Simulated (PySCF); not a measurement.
A side-by-side comparison of computed properties.

First species: C₂H₁₁NOSi₂.
SMILES with atom numbers: `[NH2:1][SiH2:2][CH2:3][CH2:4][SiH2:5][OH:6]` (hydrogens: H7, H8 on N1; H9, H10 on Si2; H11, H12 on C3; H13, H14 on C4; H15, H16 on Si5; H17 on O6)

Structure used (PBE0-D3(BJ)/def2-SVP), in Å, numbered top down from 1:
```xyz
17
C2H11NOSi2 angstrom
N     -0.4650    1.9725    0.3847
Si    -1.5886    0.7146   -0.1407
C     -0.9334   -0.9844    0.3247
C      0.3031   -1.5023   -0.4226
Si     1.9325   -0.6114   -0.0820
O      1.9321    0.9473   -0.6405
H     -0.3302    2.0588    1.3903
H     -0.6404    2.9017    0.0078
H     -1.7166    0.8858   -1.6182
H     -2.9477    0.8702    0.4756
H     -0.7565   -0.9805    1.4169
H     -1.7901   -1.6686    0.1812
H      0.4751   -2.5643   -0.1669
H      0.1325   -1.4847   -1.5139
H      2.1691   -0.6778    1.4027
H      3.0350   -1.3367   -0.7766
H      1.1622    1.4605   -0.3060
```

Second species: In(THF)H3, C₄H₁₁InO.
SMILES: `[H][In]([H])([H])<-[O]1CCCC1`

Levels: CAM-B3LYP/def2-SVPD for HOMO energy, LUMO energy, HOMO–LUMO gap and static isotropic polarisability; TDDFT CAM-B3LYP/def2-SVPD for lowest singlet excitation; TDA CAM-B3LYP/def2-SVPD for lowest triplet excitation (Tamm–Dancoff). Geometries: PBE0-D3(BJ)/def2-SVP. All species are isolated and taken at one optimised geometry (atoms past krypton carry core potentials, spin–orbit coupling is left out). Electronic properties by PySCF.

Problem. Which of the two has the higher S1 energy, and by how much?

Solution. The first: 6.81 eV against 5.93 eV, a difference of 0.88 eV.

Problem. Which of the two has the higher LUMO energy, and by how much?

Solution. The first: 0.74 eV against 0.52 eV, a difference of 0.22 eV.

Problem. Which has the higher T1 energy?

Solution. The first: 6.46 eV against 5.49 eV, a difference of 0.97 eV.

Problem. Which of the two has the higher static isotropic polarisability, and by how much?

Solution. The second: 91.2 au against 89.1 au, a difference of 2.1 au.

Problem. Which of the two has the higher HOMO–LUMO gap, and by how much?

Solution. The first: 9.87 eV against 9.20 eV, a difference of 0.67 eV.

Problem. Which of the two has the higher HOMO energy, and by how much?

Solution. The second: -8.68 eV against -9.13 eV, a difference of 0.45 eV.

On the first: S1 lies 3.06 eV below the HOMO–LUMO gap; its leading configuration is HOMO−1→LUMO, weight 0.66. No computed singlet falls in the visible range (750 to 380 nm, 1.65 to 3.26 eV); S1 lies 3.55 eV above its blue end.

On the second: S1 lies 3.27 eV below the HOMO–LUMO gap; its leading configuration is HOMO→LUMO, weight 0.92. The vertical singlet–triplet gap S1 − T1 is 0.44 eV (TDDFT singlet less Tamm–Dancoff triplet; S1: HOMO→LUMO, weight 0.92; T1: HOMO→LUMO, weight 0.88). Atoms past krypton carry effective core potentials; spin–orbit coupling is left out.

One conformer stands for the species.

Time and hardware: of two timed runs behind this (TDDFT CAM-B3LYP/def2-SVPD; inputs of 17 atoms), the shorter took 66 s of wall time and the longer 7.8 min, on one thread of Arm Neoverse N1 or Arm Neoverse V1. The hosts were shared, so the times are rough.
